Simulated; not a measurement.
Reactions of CH$_{6}$AlB (`[BH2][AlH][CH3]`).

Computed with an electronic-structure code on PBE0-D4/def2-TZVP structures; ΔE is electronic, products minus reactants. CCSD(T)/CBS is the MP2 limit (def2-TZVPP, def2-QZVPP) plus CCSD(T) − MP2 in def2-TZVPP, frozen cores. This one scheme is used for every species. For Ge outer-core shells are correlated without core-valence functions, which leaves a few kJ/mol of doubt a bond. Scalar relativity is left out up to krypton. Each species was taken in one conformer, which may not be the lowest.

Order these by ΔE at CCSD(T)/CBS, lowest first. (Best estimate.)
A. `[BH2][AlH][CH3]` + `N[C](F)(F)[GeH3]` → `[BH2][Al]([CH3])[NH2]` + `F[CH](F)[GeH3]`
B. `[BH2][AlH][CH3]` + H₂S → `[CH3][AlH][SH]` + BH₃
C. `[BH2][AlH][CH3]` + `CCCCCC(C)(C)C` → `[BH2][Al]([CH3])[CH2]C` + `CCCC(C)(C)C`
D. `[BH2][AlH][CH3]` + `O[SiH](F)F` → `[CH3][AlH][O][SiH](F)F` + BH₃
E. `[BH2][AlH][CH3]` + `N=CF` → `BN=CF` + `[CH3][AlH2]`
F. `[BH2][AlH][CH3]` + SiH₄ → `[BH2][AlH][SiH3]` + CH₄
G. `[BH2][AlH][CH3]` + `[CH3][AlH][O][SiH2]C` → `[BH2][AlH][O][SiH2]C` + `[CH3][AlH][CH3]`
H. `[BH2][AlH][CH3]` + `F[SiH2]N([SiH3])[SiH3]` → `[CH3][AlH][N]([SiH3])[SiH3]` + `B[SiH2]F`

D (-2.09 eV), B (-1.58 eV), E (-1.45 eV), A (-1.34 eV), H (-0.39 eV), C (-0.28 eV), F (-0.16 eV), G (+0.03 eV).

Largest T1 diagnostic: 0.015, for `BN=CF`.

Wall-clock times of runs on species here: PBE0-D4/def2-TZVP vibrational analysis (16 runs), 1.7 s to 3.6 min each. They ran on 2 to 4 threads of various AMD EPYC, Arm Neoverse and Intel Xeon processors (where recorded). Some shared hosts; development build.
